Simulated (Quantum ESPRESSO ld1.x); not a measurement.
The run below uses ld1.x (Quantum ESPRESSO 7.5).

```
 &input
    atom='Cf',
    iswitch=1,
    rel=1,
    lsd=1,
    dft='PZ',
    config='[Rn] 5f10 7s1',
    prefix='ld1',
    max_out_wfc=37,
    file_charge='ld1.rho',
 /
```

Command: `OMP_NUM_THREADS=1 ld1.x < ld1.in > ld1.out`

It prints (banner and zero overlaps left out):

```
     Program LD1 v.7.5 starts

     --------------------------- All-electron run ----------------------------

     scalar relativistic calculation

     atomic number is 98.00
     dft =PZ   lsd =1 sic =0 latt =0  beta=0.20 tr2=1.0E-14
     Exchange-correlation= PZ
                           (   1   1   0   0   0   0   0)
     mesh =2149 r(mesh) =  99.38811 a.u. xmin = -8.00 dx = 0.00800
     1 Ry =  13.60569312 eV, c = 137.03599908

     n l     nl                  e(Ry)          e(Ha)          e(eV)
     1 0     1S 1( 1.00)     -9976.9684     -4988.4842   -135743.5708
     2 0     2S 1( 1.00)     -1912.4255      -956.2127    -26019.8740
     2 1     2P 1( 3.00)     -1548.4732      -774.2366    -21068.0518
     3 0     3S 1( 1.00)      -492.7440      -246.3720     -6704.1241
     3 1     3P 1( 3.00)      -393.3284      -196.6642     -5351.5049
     4 0     4S 1( 1.00)      -130.3215       -65.1608     -1773.1148
     4 1     4P 1( 3.00)       -97.9704       -48.9852     -1332.9551
     3 2     3D 1( 5.00)      -315.9600      -157.9800     -4298.8551
     5 0     5S 1( 1.00)       -30.1289       -15.0644      -409.9243
     5 1     5P 1( 3.00)       -19.8128        -9.9064      -269.5674
     4 2     4D 1( 5.00)       -68.5428       -34.2714      -932.5718
     6 0     6S 1( 1.00)        -4.7115        -2.3558       -64.1033
     5 2     5D 1( 5.00)        -9.8487        -4.9243      -133.9982
     4 3     4F 1( 7.00)       -38.3838       -19.1919      -522.2376
     6 1     6P 1( 3.00)        -2.3275        -1.1638       -31.6677
     5 3     5F 1( 7.00)        -0.8644        -0.4322       -11.7614
     7 0     7S 1( 1.00)        -0.7359        -0.3679       -10.0120
     1 0     1S 2( 1.00)     -9976.9678     -4988.4839   -135743.5620
     2 0     2S 2( 1.00)     -1912.4228      -956.2114    -26019.8382
     2 1     2P 2( 3.00)     -1548.4707      -774.2354    -21068.0178
     3 0     3S 2( 1.00)      -492.7080      -246.3540     -6703.6337
     3 1     3P 2( 3.00)      -393.2906      -196.6453     -5350.9916
     4 0     4S 2( 1.00)      -130.2946       -65.1473     -1772.7488
     4 1     4P 2( 3.00)       -97.9454       -48.9727     -1332.6149
     3 2     3D 2( 5.00)      -315.9292      -157.9646     -4298.4356
     5 0     5S 2( 1.00)       -30.0167       -15.0084      -408.3981
     5 1     5P 2( 3.00)       -19.6743        -9.8371      -267.6820
     4 2     4D 2( 5.00)       -68.5153       -34.2576      -932.1975
     6 0     6S 2( 1.00)        -4.5695        -2.2847       -62.1706
     5 2     5D 2( 5.00)        -9.6901        -4.8451      -131.8406
     4 3     4F 2( 7.00)       -38.3458       -19.1729      -521.7206
     6 1     6P 2( 3.00)        -2.2195        -1.1098       -30.1979
     5 3     5F 2( 3.00)        -0.7130        -0.3565        -9.7003
     7 0     7S 2( 0.00)        -0.6675        -0.3338        -9.0822

     final scf error:  6.2E-15 reached in  35 iterations

     Etot =  -65859.166825 Ry,  -32929.583413 Ha, -896059.613160 eV
     Total magnetization:    5.00 Bohr mag.

     Ekin =   79969.112665 Ry,   39984.556332 Ha, 1088035.206235 eV
     Encl = -169043.068414 Ry,  -84521.534207 Ha,-2299948.113407 eV
     Eh   =   24243.638373 Ry,   12121.819187 Ha,  329851.503890 eV
     Exc  =   -1028.849449 Ry,    -514.424725 Ha,  -13998.209878 eV
```

Run on one thread of a shared host, so times are rough (Intel(R) Xeon(R) Processor @ 2.60GHz): 1.1 s of CPU time, 1.2 s wall, 35 iterations on 2149 mesh points.
